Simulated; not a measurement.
Values are calculated unless marked as measured or tabulated.
The berkelium ion Bk+, 96 electrons, occupied as [Rn] 5f9 7s1.

Level of theory: scalar-relativistic Kohn-Sham, PBE, spin-polarised, spherical densities, finite nucleus; open shells are filled with parallel spins first (spin-orbit coupling, left out, can overturn this in heavy ions); Fermi nuclear charge, rms radius 5.82 fm (estimated from 0.836 A^(1/3) + 0.57 fm) (a radial shooting solver on a logarithmic mesh with Libxc functionals).

Energy parts (hartree):
total: -32048.0188
kinetic: 38540.6998
electron-nucleus: -81889.6601
Hartree: 11820.7769
exchange-correlation: -519.8354

Orbitals (lengths in bohr, moments of r in powers of bohr; <r^-3> diverges for s and p1/2):
orbital  occ.  eigenvalue (hartree)      <r>  <r^-3>
1s up       1             -4853.277  0.01260       -
1s down     1             -4853.277  0.01260       -
2s up       1             -926.5660  0.05284       -
2s down     1             -926.5652  0.05284       -
2p up       3             -755.0788  0.04999   59690
2p down     3             -755.0780  0.04999   59690
3s up       1             -238.0555   0.1365       -
3s down     1             -238.0335   0.1365       -
3p up       3             -191.0259   0.1419   14780
3p down     3             -191.0027   0.1419   14790
3d up       5             -153.4037   0.1295    1561
3d down     5             -153.3855   0.1295    1561
4s up       1             -62.64644   0.2939       -
4s down     1             -62.63238   0.2939       -
4p up       3             -47.31014   0.3188    3999
4p down     3             -47.29851   0.3188    3998
4d up       5             -32.99397   0.3298   389.0
4d down     5             -32.98098   0.3298   388.9
4f up       7             -18.24543   0.3215   88.89
4f down     7             -18.22451   0.3214   88.88
5s up       1             -14.39642   0.6019       -
5s down     1             -14.32864   0.6008       -
5p up       3              -9.54390   0.6804   999.4
5p down     3              -9.45593   0.6789    1006
5d up       5              -4.73947   0.7902   80.78
5d down     5              -4.63421   0.7885   81.46
5f up       7              -0.41163    1.224   8.874
5f down     2              -0.30775    1.261   8.637
6s up       1              -2.27402    1.326       -
6s down     1              -2.17433    1.335       -
6p up       3              -1.14287    1.674   151.4
6p down     3              -1.06691    1.694   145.5
7s up       1              -0.35456    3.585       -
7s down     0              -0.31200    3.617       -

The highest occupied level is 5f down at -8.374 eV. The configuration is held as typed, so some empty levels lie below it. Spin moment in Bohr magnetons: 6. The spin density at the nucleus is 244.4 e/bohr^3 (1s 0.8, 2s -2.2, 3s -18.2, 4s 17.4, 5s -66.1, 6s 51.2, 7s 261.4). Summed over all electrons, <r^2> = 69.96 bohr^2, which gives a Langevin (diamagnetic) susceptibility term of -55.4 x 10^-6 cm^3/mol. For comparison, the ionisation energy in NIST's Atomic Spectra Database is 11.9 eV (semi-empirical). In exact Kohn-Sham theory the highest level is minus the ionisation energy, but local and semilocal functionals leave it too shallow, through self-interaction and a potential that decays too fast; potentials with the right tail come closer. The electron density at the nucleus is 1.055e+07 e/bohr^3 (large components only).

Run time: the run behind this needed 0.47 s of wall time on one thread (processor not recorded).
